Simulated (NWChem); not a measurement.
```csv
,SMILES,formula,geometry optimised at
A,ClC([SiH2]O)=C,C2H5ClOSi,B3LYP/6-31G* (spherical d)
B,CC1(F)CC1,C4H7F,B3LYP/6-31G* (spherical d)
C,Cl[Si@@H]1CCO1,C2H5ClOSi,B3LYP/6-31G* (spherical d)
D,N#CCCO,C3H5NO,B3LYP/6-31G* (spherical d)
```

Task: Rank by dipole moment, lowest first, as NWChem gives it at r2SCAN/def2-TZVP. Flexible species stand in one conformer each, which need not be the lowest.

Result: A (0.63 D), B (1.73 D), C (2.41 D), D (3.63 D)
